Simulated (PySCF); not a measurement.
## Dipole moment and polarisability of `C=C/C=C1\C[C@H]1CO`

C7H10O.
Structure used (GFN2-xTB), in Å, numbered top down from 1:
```xyz
18
C7H10O angstrom
C      3.586    0.765   -0.071
C      2.364    0.660    0.438
C      1.300   -0.103   -0.180
C      0.095   -0.215    0.347
C     -0.837    0.128    1.421
C     -1.262   -0.761    0.262
C     -2.240   -0.228   -0.765
O     -3.575   -0.261   -0.314
H      4.359    1.336    0.412
H      3.855    0.280   -0.996
H      2.112    1.153    1.368
H      1.531   -0.601   -1.114
H     -1.239    1.131    1.456
H     -0.707   -0.320    2.397
H     -1.392   -1.819    0.473
H     -2.138   -0.798   -1.701
H     -2.028    0.823   -0.975
H     -3.792   -1.162   -0.051
```

Level: PBE0/def2-SVPD (PySCF), static field, nuclei fixed, core orbitals frozen in the response. The polarisability tensor in these axes (au):

```
x   144.20  16.62  -9.59
y    16.62  70.05   2.99
z    -9.59   2.99  77.62
```

Diagonalise the tensor; give its mean and Δα, where Δα² is half the sum of the squared differences of the eigenvalues.

Principal values 64.50, 78.53 and 148.84 au; mean 97.29 au = 14.42 Å³ = 16.04 × 10⁻⁴⁰ C²·m²/J; Δα = 78.27 au (80 % of the mean).

What is the dipole moment, and where does it point?

(0.59, -1.34, 0.23) D, 1.48 D in size, pointing from the negative to the positive side. Measured along this direction, the outermost atoms are H17 at the negative end and H15 and H10 at the positive end.

Rayleigh depolarisation ratio (linearly polarised light, static tensor)?

ρ = 3Δα²/(45ᾱ² + 4Δα²) = 18378.6/(425937 + 24504.8) = 0.0408.

Give the eigenvalues of the traceless quadrupole moment Θ = ½Σq(3rr − r²1), origin at the centre of nuclear charge.

-12.44, 3.66, 8.78 D·Å. The values depend on the origin, since the dipole doesn't vanish. The electronic extent ⟨r²⟩ about the same centre is 1500 bohr², a root-mean-square distance of 2.65 Å for the 60 electrons.

Refractivity n − 1 of an ideal gas of it at 500 K and 1 atm, from the electronic α?

N = p/kT = 1.4678 × 10¹⁹ cm⁻³, so n − 1 = 2π × N × 14.42 × 10⁻²⁴ cm³ = 1330 × 10⁻⁶ at long wavelengths.

Directions of the eigenvectors, and the extent of the frame along each?

Largest value along (0.97, 0.20, -0.12), where the nuclei span 8.37 Å; middle along (0.03, 0.39, 0.92), 4.00 Å; least along (-0.23, 0.90, -0.37), 3.06 Å. The response follows the extents in order.

Find the Langevin capture rate constant for H3+ (3.023 u) meeting this molecule (110.073 u), k = 2.342 × 10⁻⁹ cm³/s × √(α in Å³ / reduced mass in u).

The reduced mass is 2.94 u, so k = 5.18 × 10⁻⁹ cm³/s. The formula leaves out the permanent dipole, which adds to the capture rate.

Isolated species at its GFN2-xTB geometry (one conformer only).

Time and hardware: the TDDFT PBE0/def2-SVPD run behind this (18 atoms in its input) took 92 s on one thread of Arm Neoverse N1, with a peak memory of 0.98 GiB. The host was shared with other jobs, which can slow a run.
